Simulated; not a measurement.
Reactions of CH6B2 (`BBC`).

Program: an electronic-structure code. Geometries: PBE0-D4/def2-TZVP. ΔE: electronic, gas phase. CBS: MP2 limit from def2 TZ/QZ plus the TZ coupled-cluster correction, frozen cores. This one scheme is used for every species. Functionals use def2-TZVPP. B3LYP here is the variant with VWN-RPA as its local correlation; programs differ in this. Elements past krypton have def2 core potentials. For As, Ge, In, Se outer-core shells are correlated without core-valence functions, which leaves a few kJ/mol of doubt a bond. Scalar relativity is left out up to krypton. Each species was taken in one conformer, which may not be the lowest. Close contacts that the SMILES don't draw, and that count in the energies: H···B 1.34 Å in `BB[SiH2]O`; H···B 1.36 Å in `B[As](C)[SiH3]`.

| reaction | CCSD(T)/CBS(def2) (kJ/mol) |
| --- | --- |
| `BBC` + `CCO[SiH2]N` → `BO[SiH2]N` + `CBCC` | -232 |
| `BBC` + `BB[SiH2]O` → `BBO` + `BB[SiH2]C` | ? |
| `BBC` + `O[SiH2][O][GeH3]` → `CO[SiH2][O][GeH3]` + `BB` | 104 |
| `BBC` + `CCC#CF` → `CBC#CCC` + `BF` | -362 |
| `BBC` + `C[AsH][SiH3]` → `B[As](C)[SiH3]` + `BC` | -52 |
| `BBC` + `C=[CH][In]([F])[F]` → `BBC=C` + `[CH3][In]([F])[F]` | ? |
| `BBC` + `B[SiH]([SiH3])Cl` → `CB[SiH]([SiH3])Cl` + `BB` | -11 |
| `BBC` + `CC(=O)OC(C)=O` → `BBC(C)=O` + `COC(C)=O` | ? |
| `BBC` + `B[S][GeH3]` → `CB[S][GeH3]` + `BB` | -5 |
| `BBC` + `CCB[SeH]` → `BBB[SeH]` + `CCC` | 33 |

Question: Fill in the missing values. (Estimate.)

Answer: Computed: `BBC` + `BB[SiH2]O` → `BBO` + `BB[SiH2]C`: -16.4 kJ/mol; `BBC` + `C=[CH][In]([F])[F]` → `BBC=C` + `[CH3][In]([F])[F]`: -23.2 kJ/mol; `BBC` + `CC(=O)OC(C)=O` → `BBC(C)=O` + `COC(C)=O`: +60.2 kJ/mol.

Largest T1 diagnostic: 0.019, for `BBC(C)=O`.

Wall times of runs on species here (4 to 15 atoms): PBE0-D4/def2-TZVPP single point (29 runs), 0.3 to 17 s each on 2 to 4 threads, plus one NVIDIA H100 GPU for 2 of the runs; PBE0-D4/def2-TZVP vibrational analysis (22 runs), 2.1 s to 3.7 min each on 2 to 4 threads, plus one NVIDIA H100 GPU for one of the runs. They ran on various AMD EPYC, Arm Neoverse and Intel Xeon processors (where recorded). Some hosts and some GPUs were shared with other jobs. The program was a development build.
